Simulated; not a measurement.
Isolated molecules relaxed with PBE0-D4/def2-TZVP; ΔE leaves out vibrations. CCSD(T)/CBS is the MP2 limit (def2-TZVPP, def2-QZVPP) plus CCSD(T) − MP2 in def2-TZVPP, frozen cores. Functionals use def2-TZVPP. B3LYP here is the variant with VWN-RPA as its local correlation; programs differ in this. One conformer a species, not always the lowest.

Reaction (ligand exchange at a B–N bond): `BN(C)[SiH2]N` + `SBS` → `BSBS` + `CN[SiH2]N`

`BN(C)[SiH2]N`:

```xyz
14

B     1.341    0.435   -0.886
N     0.440   -0.339   -0.160
C     0.678   -1.756    0.090
Si   -1.060    0.269    0.534
N    -1.400    1.918    0.279
H     2.339   -0.074   -1.319
H     1.111    1.596   -1.070
H    -0.124   -2.372   -0.332
H     1.621   -2.061   -0.365
H     0.728   -1.966    1.163
H    -0.979    0.023    1.998
H    -2.158   -0.538   -0.058
H    -1.670    2.240   -0.636
H    -0.867    2.622    0.762
```

`SBS`:

Z-matrix (Å, degrees):
```
B
S 1 1.787
S 1 1.783 2 122.5
H 1 1.190 2 121.4 3 -180.0
H 2 1.342 1 97.3 3 180.0
H 3 1.346 1 98.9 2 0.0
```

`BSBS`:

```xyz
8

B    -1.026    1.553    0.537
S    -1.182   -0.223    0.497
B     0.402   -0.745   -0.219
S     0.670   -2.490   -0.441
H    -0.037    2.085    0.142
H    -1.954    2.160    0.974
H     1.225    0.056   -0.525
H     1.902   -2.397   -0.967
```

`CN[SiH2]N`:

```xyz
12

C     1.932    0.040   -0.014
N     0.577    0.090   -0.510
Si   -0.827    0.236    0.455
N    -2.139   -0.455   -0.401
H     2.545   -0.653   -0.600
H     1.928   -0.324    1.017
H     2.435    1.016   -0.013
H     0.505    0.346   -1.482
H    -1.308    1.617    0.765
H    -0.434   -0.403    1.746
H    -3.068   -0.084   -0.294
H    -2.145   -1.425   -0.669
```

| level | ΔE (kcal/mol) |
| --- | --- |
| ωB97X-V | 15.8 |
| B3LYP | 15.4 |
| HF/def2-TZVPP | 14.0 |
| MP2/CBS(def2) | 14.9 |

What does CCSD(T)/CBS give? (Estimate.)

The calculation gave: +15.4 kcal/mol. The listed levels differ from it by 0.4, 0.0, -1.4, -0.5 kcal/mol.

Largest T1 diagnostic among the species: 0.015.

In def2-TZVPP, CCSD(T) changes the Hartree–Fock value by +2.4 kcal/mol (the triples alone add +0.3 kcal/mol) and MP2 changes it by +1.9 kcal/mol. The D4 term adds +1.0 kcal/mol with B3LYP and +0.5 kcal/mol with PBE0; it sums over pairs of atoms, weighted by their polarisabilities, and B3LYP, whose exchange is more repulsive, gets the larger term.

CCSD(T)/CBS has its own doubt, a few kJ/mol and more with outer-core shells, so smaller differences from it don't rank the levels.

Wall times of runs on species here (6 to 14 atoms): PBE0-D4/def2-TZVPP single point (4 runs), 2 to 3 s each; wB97X-V/def2-TZVPP single point (4 runs), 5 to 8.5 s each; MP2/def2-QZVPP single point (4 runs), 11 to 34 s each; PBE0-D4/def2-TZVP relaxation (4 runs), 16 to 42 s each; CCSD(T)/def2-TZVPP single point (4 runs), 14 s to 3.9 min each; PBE0-D4/def2-TZVP vibrational analysis (3 runs), 46 to 99 s each. They ran on 2 to 4 threads of various AMD EPYC, Arm Neoverse and Intel Xeon processors (where recorded). Some hosts were shared, and the program was a development build.
